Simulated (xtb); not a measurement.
xtb input (GFN1-xTB):

```bash
xtb mol.xyz --gfn 1 --sp --chrg -1 --uhf 1
```
mol.xyz:
```
4

Sn     0.17068257     0.21542416     0.09247207
O      1.50694485    -1.00880762    -0.60548252
F     -1.04494135    -0.79635486     1.33529394
F     -1.24280171     0.49627186    -1.31082095
```

Output:

```
           -------------------------------------------------
          |                Calculation Setup                |
           -------------------------------------------------

           -------------------------------------------------
          |                 G F N 1 - x T B                 |
           -------------------------------------------------

        Reference                      10.1021/acs.jctc.7b00118
      * Hamiltonian:
        H0-scaling (s, p, d)           1.850000    2.250000    2.000000
        zeta-weighting                 0.000000
      * Dispersion:
        s8                             2.400000
        a1                             0.630000
        a2                             5.000000
        s9                             0.000000
      * Repulsion:
        kExp                           1.500000
        rExp                           1.000000
      * Coulomb:
        alpha                          2.000000
        third order                    atomic
        anisotropic                    false
      * Halogen bond correction:
        rad-scale                      1.300000
        damping                        0.440000

          ...................................................
          :                      SETUP                      :
          :.................................................:
          :  # basis functions                  22          :
          :  # atomic orbitals                  21          :
          :  # shells                            9          :
          :  # electrons                        25          :
          :  # halogen bonds                     0          :
          :  max. iterations                   250          :
          :  Hamiltonian                  GFN1-xTB          :
          :  restarted?                      false          :
          :  GBSA solvation                  false          :
          :  PC potential                    false          :
          :  electronic temp.          300.0000000     K    :
          :  accuracy                    1.0000000          :
          :  -> integral cutoff          0.2500000E+02      :
          :  -> integral neglect         0.1000000E-07      :
          :  -> SCF convergence          0.1000000E-05 Eh   :
          :  -> wf. convergence          0.2000000E-04 e    :
          :  Broyden damping             0.4000000          :
          :  net charge                         -1          :
          :  unpaired electrons                  1          :
          ...................................................

 iter      E             dE          RMSdq      gap      omega  full diag
   1    -17.7165768 -0.177166E+02  0.568E+00    6.25       0.0  T
   2    -17.7269194 -0.103425E-01  0.371E+00    6.57       1.0  T
   3    -17.6878972  0.390221E-01  0.298E+00    7.01       1.0  T
   4    -17.7330899 -0.451927E-01  0.577E-01    6.70       1.0  T
   5    -17.7356926 -0.260261E-02  0.526E-02    6.77       1.0  T
   6    -17.7357065 -0.139250E-04  0.116E-02    6.77       4.3  T
   7    -17.7357069 -0.376096E-06  0.165E-03    6.77      30.3  T
   8    -17.7357069 -0.817969E-08  0.210E-04    6.77     238.6  T
   9    -17.7357069 -0.237637E-09  0.232E-05    6.77    2150.9  T
  10    -17.7357069 -0.250466E-11  0.862E-08    6.77  100000.0  T

   *** convergence criteria satisfied after 10 iterations ***

         #    Occupation            Energy/Eh            Energy/eV
      -------------------------------------------------------------
         1        2.0000           -0.7160077             -19.4836
       ...           ...                  ...                  ...
         7        2.0000           -0.2937001              -7.9920
         8        2.0000           -0.2868766              -7.8063
         9        2.0000           -0.2826745              -7.6920
        10        2.0000           -0.2819691              -7.6728
        11        2.0000           -0.2578583              -7.0167
        12        2.0000           -0.2567589              -6.9868
        13        1.0000           -0.2149939              -5.8503 (HOMO)
        14                          0.0339026               0.9225 (LUMO)
        15                          0.0670970               1.8258
        16                          0.0798509               2.1729
        17                          0.2082889               5.6678
        18                          0.2399911               6.5305
       ...                                ...                  ...
        21                          0.7905188              21.5111
      -------------------------------------------------------------
                  HL-Gap            0.2488965 Eh            6.7728 eV
             Fermi-level           -0.1631465 Eh           -4.4394 eV

 SCC (total)                   0 d,  0 h,  0 min,  0.006 sec
 SCC setup                      ...        0 min,  0.000 sec (  2.792%)
 Dispersion                     ...        0 min,  0.000 sec (  1.243%)
 classical contributions        ...        0 min,  0.000 sec (  0.666%)
 integral evaluation            ...        0 min,  0.001 sec ( 23.933%)
 iterations                     ...        0 min,  0.002 sec ( 36.786%)
 molecular gradient             ...        0 min,  0.002 sec ( 29.580%)
 printout                       ...        0 min,  0.000 sec (  4.646%)

         :::::::::::::::::::::::::::::::::::::::::::::::::::::
         ::                     SUMMARY                     ::
         :::::::::::::::::::::::::::::::::::::::::::::::::::::
         :: total energy             -17.731415333282 Eh    ::
         :: gradient norm              0.036805213844 Eh/a0 ::
         :: HOMO-LUMO gap              6.772818860776 eV    ::
         ::.................................................::
         :: SCC energy               -17.735706859478 Eh    ::
         :: -> electrostatic           0.234620985134 Eh    ::
         :: repulsion energy           0.005027395146 Eh    ::
         :: dispersion energy         -0.000735868950 Eh    ::
         :: halogen bond corr.         0.000000000000 Eh    ::
         :: add. restraining           0.000000000000 Eh    ::
         :: total charge              -0.999999999911 e     ::
         :::::::::::::::::::::::::::::::::::::::::::::::::::::

           -------------------------------------------------
          |                Property Printout                |
           -------------------------------------------------

    * Orbital Energies and Occupations

         #    Occupation            Energy/Eh            Energy/eV
      -------------------------------------------------------------
         1        2.0000           -0.7160077             -19.4836
         2        2.0000           -0.5673433             -15.4382
         3        2.0000           -0.5484334             -14.9236
         4        2.0000           -0.4573541             -12.4452
         5        2.0000           -0.2984014              -8.1199
         6        2.0000           -0.2958951              -8.0517
         7        2.0000           -0.2937001              -7.9920
         8        2.0000           -0.2868766              -7.8063
         9        2.0000           -0.2826745              -7.6920
        10        2.0000           -0.2819691              -7.6728
        11        2.0000           -0.2578583              -7.0167
        12        2.0000           -0.2567589              -6.9868
        13        1.0000           -0.2149939              -5.8503 (HOMO)
        14                          0.0339026               0.9225 (LUMO)
        15                          0.0670970               1.8258
        16                          0.0798509               2.1729
Note: The following floating-point exceptions are signalling: IEEE_DENORMAL
normal termination of xtb
        17                          0.2082889               5.6678
        18                          0.2399911               6.5305
        19                          0.2730156               7.4291
        20                          0.5448634              14.8265
        21                          0.7905188              21.5111
      -------------------------------------------------------------
                  HL-Gap            0.2488965 Eh            6.7728 eV
             Fermi-level           -0.1631465 Eh           -4.4394 eV

  Mulliken/CM5 charges         n(s)   n(p)   n(d)
     1Sn    0.50985  0.60785   1.936  1.043  0.511
     2O    -0.62961 -0.68199   1.820  4.809  0.000
     3F    -0.44012 -0.46293   1.868  5.573  0.000
     4F    -0.44012 -0.46293   1.868  5.573  0.000

Wiberg/Mayer (AO) data.
largest (>0.10) Wiberg bond orders for each atom

 ---------------------------------------------------------------------------
     #   Z sym  total        # sym  WBO       # sym  WBO       # sym  WBO
 ---------------------------------------------------------------------------
     1  50 Sn   2.705 --     2 O    1.273     3 F    0.716     4 F    0.716
     2   8 O    1.621 --     1 Sn   1.273     4 F    0.174     3 F    0.174
     3   9 F    0.948 --     1 Sn   0.716     2 O    0.174
     4   9 F    0.948 --     1 Sn   0.716     2 O    0.174
 ---------------------------------------------------------------------------

Topologies differ in total number of bonds
Writing topology from bond orders to xtbtopo.mol

 dipole moment from electron density (au)
     X       Y       Z
   0.1758   2.2906   1.1058  total (Debye):    6.480

           -------------------------------------------------
          | TOTAL ENERGY              -17.731415333282 Eh   |
          | GRADIENT NORM               0.036805213844 Eh/α |
          | HOMO-LUMO GAP               6.772818860776 eV   |
           -------------------------------------------------

------------------------------------------------------------------------
------------------------------------------------------------------------
 total:
 SCF:
```
